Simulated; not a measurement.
C12H15Nb⁺, that is NbCp2Me(CH2) with one electron fewer. Total charge 1; doublet. Geometry PBE-D4/def2-SVP, that of the neutral singlet; atoms count from 1.

Cartesian coordinates in Å:
```
Nb 0.110 0.117 -0.039
C -0.969 0.666 2.042
C -1.985 0.083 1.215
C -2.202 0.950 0.112
C -1.322 2.067 0.245
C -0.572 1.905 1.453
H -0.590 0.254 2.984
H -2.491 -0.874 1.392
H -2.912 0.784 -0.704
H -1.239 2.902 -0.460
H 0.170 2.601 1.856
C 1.892 -1.344 -0.824
C 0.705 -2.142 -0.812
C 0.264 -2.255 0.532
C 1.180 -1.527 1.362
C 2.201 -0.983 0.525
H 2.462 -1.061 -1.715
H 0.215 -2.579 -1.688
H -0.633 -2.786 0.875
H 1.132 -1.438 2.453
H 3.061 -0.396 0.861
C -0.785 -0.094 -2.120
H 0.001 -0.388 -2.843
H -1.187 0.879 -2.463
H -1.603 -0.847 -2.174
C 1.417 1.537 -0.589
H 2.449 1.340 -0.941
H 1.232 2.628 -0.534
```

In the def2 sets Nb takes a core potential; there is no spin–orbit coupling. Single mean-field runs in def2-TZVP are fitted with def2-universal-jkfit.

(1) Estimate the Mulliken populations from the PBE0/def2-TZVP orbitals of the program.

(2) Where does the spin sit?

(3) And the Mayer bond orders between heavy atoms (over 0.3)?

Answers

(1) 
```json
{"atom": "Nb1", "charge (e)": "0.64", "spin (α − β)": "0.36", "d electrons": "3.18"}
{"atom": "C2", "charge (e)": "-0.14", "spin (α − β)": "0.00", "d electrons": "–"}
{"atom": "C3", "charge (e)": "-0.15", "spin (α − β)": "0.01", "d electrons": "–"}
{"atom": "C4", "charge (e)": "-0.04", "spin (α − β)": "0.00", "d electrons": "–"}
{"atom": "C5", "charge (e)": "-0.16", "spin (α − β)": "0.01", "d electrons": "–"}
{"atom": "C6", "charge (e)": "-0.09", "spin (α − β)": "-0.02", "d electrons": "–"}
{"atom": "H7", "charge (e)": "0.17", "spin (α − β)": "0.00", "d electrons": "–"}
{"atom": "H8", "charge (e)": "0.17", "spin (α − β)": "0.00", "d electrons": "–"}
{"atom": "H9", "charge (e)": "0.18", "spin (α − β)": "0.00", "d electrons": "–"}
{"atom": "H10", "charge (e)": "0.18", "spin (α − β)": "0.00", "d electrons": "–"}
{"atom": "H11", "charge (e)": "0.18", "spin (α − β)": "0.00", "d electrons": "–"}
{"atom": "C12", "charge (e)": "-0.16", "spin (α − β)": "0.01", "d electrons": "–"}
{"atom": "C13", "charge (e)": "-0.04", "spin (α − β)": "0.00", "d electrons": "–"}
{"atom": "C14", "charge (e)": "-0.14", "spin (α − β)": "0.01", "d electrons": "–"}
{"atom": "C15", "charge (e)": "-0.15", "spin (α − β)": "0.00", "d electrons": "–"}
{"atom": "C16", "charge (e)": "-0.10", "spin (α − β)": "-0.02", "d electrons": "–"}
{"atom": "H17", "charge (e)": "0.18", "spin (α − β)": "0.00", "d electrons": "–"}
{"atom": "H18", "charge (e)": "0.18", "spin (α − β)": "0.00", "d electrons": "–"}
{"atom": "H19", "charge (e)": "0.17", "spin (α − β)": "0.00", "d electrons": "–"}
{"atom": "H20", "charge (e)": "0.17", "spin (α − β)": "0.00", "d electrons": "–"}
{"atom": "H21", "charge (e)": "0.18", "spin (α − β)": "0.00", "d electrons": "–"}
{"atom": "C22", "charge (e)": "-0.63", "spin (α − β)": "-0.05", "d electrons": "–"}
{"atom": "H23", "charge (e)": "0.17", "spin (α − β)": "0.01", "d electrons": "–"}
{"atom": "H24", "charge (e)": "0.17", "spin (α − β)": "0.01", "d electrons": "–"}
{"atom": "H25", "charge (e)": "0.18", "spin (α − β)": "0.02", "d electrons": "–"}
{"atom": "C26", "charge (e)": "-0.46", "spin (α − β)": "0.70", "d electrons": "–"}
{"atom": "H27", "charge (e)": "0.18", "spin (α − β)": "-0.03", "d electrons": "–"}
{"atom": "H28", "charge (e)": "0.18", "spin (α − β)": "-0.03", "d electrons": "–"}
```
Mulliken values depend strongly on the basis.

(2) Summed by element: Nb 0.36, C 0.66, H -0.02, of 1 unpaired in all. Largest on single atoms: C26 0.70, Nb1 0.36, C22 -0.05.

(3) Nb1–C2 0.42 (2.41 Å); Nb1–C3 0.40 (2.44 Å); Nb1–C4 0.33 (2.46 Å); Nb1–C5 0.40 (2.44 Å); Nb1–C6 0.36 (2.43 Å); Nb1–C12 0.40 (2.43 Å); Nb1–C13 0.33 (2.46 Å); Nb1–C14 0.40 (2.45 Å); Nb1–C15 0.43 (2.41 Å); Nb1–C16 0.35 (2.43 Å); Nb1–C22 0.97 (2.27 Å); Nb1–C26 1.21 (2.01 Å); C2–C3 1.17 (1.43 Å); C2–C6 1.23 (1.43 Å); C3–C4 1.26 (1.42 Å); C4–C5 1.24 (1.43 Å); C5–C6 1.19 (1.43 Å); C12–C13 1.23 (1.43 Å); C12–C16 1.19 (1.43 Å); C13–C14 1.26 (1.42 Å); C14–C15 1.17 (1.43 Å); C15–C16 1.23 (1.43 Å).
